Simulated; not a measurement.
`FC(F)[O][ZnH]` + CH₃SH → `C[S][ZnH]` + `OC(F)F` at 400 K and 1 bar (ligand exchange at a Zn–O bond).

Computed with an electronic-structure code on PBE0-D4/def2-TZVP structures; ΔE is electronic, products minus reactants. CBS: MP2 limit from def2 TZ/QZ plus the TZ coupled-cluster correction, frozen cores. This one scheme is used for every species. Scalar relativity is left out up to krypton. Each species was taken in one conformer, which may not be the lowest.

```
        species  CCSD(T)/CBS energy (Eh)  H − E (kJ/mol)  S (J/(mol·K))
`FC(F)[O][ZnH]`              -2092.41029           114.2          369.3
          CH₃SH               -438.22835           138.7          269.4
    `C[S][ZnH]`              -2216.62619           142.9          337.5
       `OC(F)F`               -314.01610           117.8          293.0
```

H − E and S are ideal-gas, rigid-rotor, harmonic terms from PBE0-D4/def2-TZVP, for one conformer and one mirror image of each species. 1 Eh = 2625.50 kJ/mol, R = 8.31446 J/(mol·K).

Question: By hand: ΔE, ΔH, ΔS and ΔG.

Answer: ΔE = (-2216.62619) + (-314.01610) − (-2092.41029) − (-438.22835) = -0.00365 Eh = -9.6 kJ/mol. Δ(H − E) = 142.9 + 117.8 − 114.2 − 138.7 = 7.8, so ΔH = -1.8 kJ/mol. ΔS = 337.5 + 293.0 − 369.3 − 269.4 = -8.2 J/(mol·K). ΔG = -1.8 − 400 × (-8.2)/1000 = 1.5 kJ/mol.

Question: By hand: the equilibrium constant, and the temperature at which ΔG would vanish if ΔH and ΔS stayed fixed.

Answer: log₁₀ K = −ΔG/(RT ln 10) = -0.2. ΔG = 0 at ΔH/ΔS = 220 K, though so small a ΔH makes that figure unsure.

TΔS isn't small against ΔH here. The sign of ΔG lies within the doubt. A doubt of 5 kJ/mol in ΔE shifts log₁₀ K by 0.7 here. Other conformers and mirror images would add mixing entropy, several J/(mol·K) or more a flexible species. Modes under 60 cm⁻¹, often nearly free rotors, make the harmonic entropy too high. These are equilibria of isolated gas molecules and say nothing of rates. Largest T1 diagnostic: 0.015 (customary marks: 0.02 for closed shells, 0.045 for open ones).

Wall-clock times of runs on species here (6 to 7 atoms): PBE0-D4/def2-TZVP relaxation (4 runs), 2.7 to 49 s each; PBE0-D4/def2-TZVP vibrational analysis (4 runs), 7.5 s to 2.5 min each. They ran on 2 to 4 threads of various Arm Neoverse and Intel Xeon processors (where recorded). Some hosts were shared, and the program was a development build.
